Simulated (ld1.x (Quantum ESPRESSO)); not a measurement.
# neptunium (Np), TM: configuration errors across variants

neptunium (Np), norm-conserving Troullier–Martins (Kleinman–Bylander form), made with ld1.x (Quantum ESPRESSO) 7.5 (PBE, scalar-relativistic). Core [Xe] 4f14 5d10 6s2, reference 5f4 6p6 6d1 7s2 7p0. Waves: 6p (bound): rc 1.70 bohr; 6d (bound): rc 3.00 bohr; 5f (bound): rc 1.75 bohr; 7s (bound): rc 2.80 bohr. Local part: the s channel. Core correction: a·sin(br)/r model core, default radius (core density twice the valence density).

All-electron excitation energies from the reference (eV): (1) 5f4 6p6 6d1 7s1 7p0 6.817; (2) 5f4 6p6 6d1 7s0 7p0 19.071; (3) 5f4 6p6 6d0 7s0 7p0 37.419; (4) 5f3 6p6 6d2 7s1 7p0 10.531; (5) 5f4 6p6 6d2 7s1 7p0 2.107; (6) 5f4 6p6 6d0 7s2 7p1 1.559; (7) 5f4 6p6 6d1 7s0 7p1 10.936.

The default core radius of the base comes out at 1.15 bohr.

Tests that are not counted but printed errors over 1 eV. “local potential the p channel”: 5f4 6p6 6d0 7s2 7p1 (solver errors, printed error -1.8 eV); 5f4 6p6 6d1 7s0 7p1 (solver errors, printed error -2.1 eV).

3 further variants failed, have other tests or another functional or relativity, and are left out.

Errors AE − PS in meV (a dash: test not solved or not reliable):

| change | (1) | (2) | (3) | (4) | (5) | (6) | (7) | bound ghosts |
| --- | --- | --- | --- | --- | --- | --- | --- | --- |
| base | -4.8 | -29 | -61 | -179 | -9.9 | -272 | -410 | none |
| local potential the p channel | +0.9 | -25 | -35 | +179 | -6.3 | – | – | none |
| core correction a·sin(br)/r model core inside 1.74 bohr | -4.8 | -29 | -60 | -123 | -9.9 | -272 | -410 | none |
| wave 6d (bound): rc 3.00 bohr becomes 6d (bound): rc 3.32 bohr | -4.8 | -29 | -61 | -174 | -10 | -272 | -410 | none |
| all radii but the core radius scaled by about 1.10 (s 3.08, p 1.86, d 3.30, f 1.92 bohr) | -7.3 | -37 | -60 | -174 | -13 | -320 | -478 | none |

(1) Give the same row for: wave 5f (bound): rc 1.75 bohr becomes 5f (bound): rc 1.52 bohr.

Results:

(1) -4.8, -29, -61, -212, -10.0, -272, –; bound ghosts: none.

Run times: 6 timed runs behind this took 1.9 to 2 s of wall time each (median 1.9 s), on one thread (processor not recorded).
